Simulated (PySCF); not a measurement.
Gas-phase XPS of `[GeH3][O]C1CC2(CCC2)C1`, computed

Compound: C7H14GeO.
Structure used (PBE0-D3(BJ)/def2-SVP), in Å, numbered top down from 1:
```xyz
23
C7H14GeO angstrom
Ge     3.2841   -0.1408   -0.0398
O      1.7658   -0.9270   -0.5510
C      0.5863   -0.6860    0.1521
C     -0.6658   -1.3718   -0.3992
C     -1.4644   -0.1113   -0.0197
C     -2.2961   -0.1472    1.2862
C     -3.5557    0.2657    0.4959
C     -2.7120    0.3508   -0.7936
C     -0.1353    0.6653   -0.0169
H      4.3597   -0.7426   -0.9499
H      3.5345   -0.4680    1.4475
H      3.1710    1.3854   -0.2316
H      0.7097   -0.9183    1.2296
H     -0.5696   -1.4635   -1.4927
H     -0.9734   -2.3402    0.0249
H     -1.9719    0.5823    2.0445
H     -2.3489   -1.1368    1.7662
H     -4.0120    1.2141    0.8148
H     -4.3477   -0.4968    0.4731
H     -3.0175   -0.3286   -1.6041
H     -2.6188    1.3634   -1.2155
H      0.0805    1.0748   -1.0171
H      0.0072    1.4522    0.7406
```

Computed with delta-SCF UKS SCAN, pcX-2 on the ionised atom, pcseg-1 elsewhere, spin-free X2C (PySCF). Each binding energy is the total energy of the core-ionised species, with the hole localised on one atom, minus that of the ground state; both are solved self-consistently, so orbital relaxation is included.

Task: List the computed XPS lines with their assignment.

Result: 
| atom(s) | environment | level | binding energy (eV) | above the level's lowest (eV) | count |
| --- | --- | --- | --- | --- | --- |
| O2 | oxygen bonded to C and Ge | O 1s | 537.24 | 0.00 | 1 |
| C3 | sp3 carbon bound to oxygen | C 1s | 291.65 | +1.67 | 1 |
| C7 | four-membered-ring carbon | C 1s | 290.26 | +0.28 | 1 |
| C5 | sp3 carbon at a ring junction | C 1s | 290.17 | +0.19 | 1 |
| C6 | four-membered-ring carbon | C 1s | 290.13 | +0.15 | 1 |
| C8 | four-membered-ring carbon | C 1s | 290.10 | +0.12 | 1 |
| C4/C9 | four-membered-ring carbon | C 1s | 289.98 | 0.00 | 2 |

The listed C 1s values span 1.67 eV, from C4/C9 (bonded to 2 C and 2 H) to C3 (bonded to O, 2 C and H). The values 290.10, 290.13 and 290.17 eV lie too close for their order to be trusted.

Task: Which photon energy gives electrons from C 1s of C6 a kinetic energy of 100 eV, and what is their de Broglie wavelength?

Result: hν = 290.13 + 100 = 390.13 eV, recoil neglected; λ = 12.264 Å/√(E/eV) = 1.23 Å.

Task: Express the binding energy of C 1s of C6 in atomic units and per mole.

Result: 290.13 eV = 10.6621 Eh = 27993 kJ/mol.

One atom of each set of topologically equivalent atoms was ionised and stands for the set; in this conformer not all members are related by symmetry, and their own values weren't computed. No level of germanium is listed. The structure is a single PBE0-D3(BJ)/def2-SVP conformer in the gas phase; no vibrational or solvent corrections.

Time and hardware: the PySCF run behind this (23 atoms in its input) took 2.3 min of wall time on one thread of Arm Neoverse V1, with a peak memory of 0.96 GiB. The host was shared with other jobs, which can slow a run.
